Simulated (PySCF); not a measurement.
Predicted microwave data (PBE0/pcSseg-1 in PySCF (dipole) on a GFN2-xTB geometry, gas phase) for one isomer of C4H10O2SSi2:

- Rotational constants: A = 1400, B = 535.9, C = 483.1 MHz
- Dipole components: |μa| = 0.63 D, |μb| = 1.57 D, |μc| = 0.28 D
- Inertial defect: -257.88 u·Å²
- κ: -0.88

Problem. Which structure is it? (One computed conformer of each.)
A. `[CH2:1]=[CH:2][Si@:3]([OH:4])([CH:5]=[O:6])[SiH2:7][S:8][CH3:9]` with C1–C2–Si3–O4 0°, C2–Si3–O4–H -84°, C2–Si3–C5–O6 115°, C2–Si3–Si7–S8 59°, Si3–Si7–S8–C9 -179°
B. `[CH3:1][S:2](=[O:3])(=[O:4])[CH2:5][C:6]#[C:7][SiH2:8][SiH3:9]` with C1–S2–C5–C6 -55°
C. `[CH3:1][S:2][Si@@H:3]1[C@@H:4]([CH:5]=[O:6])[C@@H:7]1[O:8][SiH3:9]` with C1–S2–Si3–C4 102°, Si3–C4–C5–O6 -123°, C4–C7–O8–Si9 71°
D. `[CH3:1][O:2][SiH2:3][CH2:4][C:5](=[C:6]=[O:7])[S:8][SiH3:9]` with C1–O2–Si3–C4 180°, O2–Si3–C4–C5 50°, Si3–C4–C5–C6 63°, C4–C5–S8–Si9 82°

Solution. A. It is C=C[Si@](O)(C=O)[SiH2]SC, an asymmetric top, point group C1. The candidates at the same level (rigid rotor, commonest isotopes):

```json
{"SMILES": "C=C[Si@](O)(C=O)[SiH2]SC", "A (MHz)": "1400", "B (MHz)": "535.9", "C (MHz)": "483.1", "μa (D)": "0.63", "μb (D)": "1.57", "μc (D)": "0.28", "Δ (u·Å²)": "-257.88", "point group": "C1", "rotor": "asymmetric top"}
{"SMILES": "CS[Si@@H]1[C@@H](C=O)[C@@H]1O[SiH3]", "A (MHz)": "974.6", "B (MHz)": "785.1", "C (MHz)": "479.3", "μa (D)": "2.11", "μb (D)": "2.94", "μc (D)": "2.35", "Δ (u·Å²)": "-107.86", "point group": "C1", "rotor": "asymmetric top"}
{"SMILES": "CO[SiH2]CC(=C=O)S[SiH3]", "A (MHz)": "1101", "B (MHz)": "782.2", "C (MHz)": "594.7", "μa (D)": "3.39", "μb (D)": "1.24", "μc (D)": "0.42", "Δ (u·Å²)": "-255.29", "point group": "C1", "rotor": "asymmetric top"}
{"SMILES": "CS(=O)(=O)CC#C[SiH2][SiH3]", "A (MHz)": "2248", "B (MHz)": "367.2", "C (MHz)": "353.0", "μa (D)": "2.49", "μb (D)": "3.29", "μc (D)": "0.05", "Δ (u·Å²)": "-169.26", "point group": "C1", "rotor": "near-prolate asymmetric top"}
```

`CO[SiH2]CC(=C=O)S[SiH3]` has B 46 % too high; `CS(=O)(=O)CC#C[SiH2][SiH3]` has A 61 % too high; `CS[Si@@H]1[C@@H](C=O)[C@@H]1O[SiH3]` has B 46 % too high. No structure here is proved a minimum.

Time and hardware: 4 timed runs behind this (PBE0/pcSseg-1 NMR shielding; inputs of 19 atoms) took 58 s to 1.9 min of wall time each, on one thread of Arm Neoverse N1 or Arm Neoverse V1. The hosts were shared with other jobs.
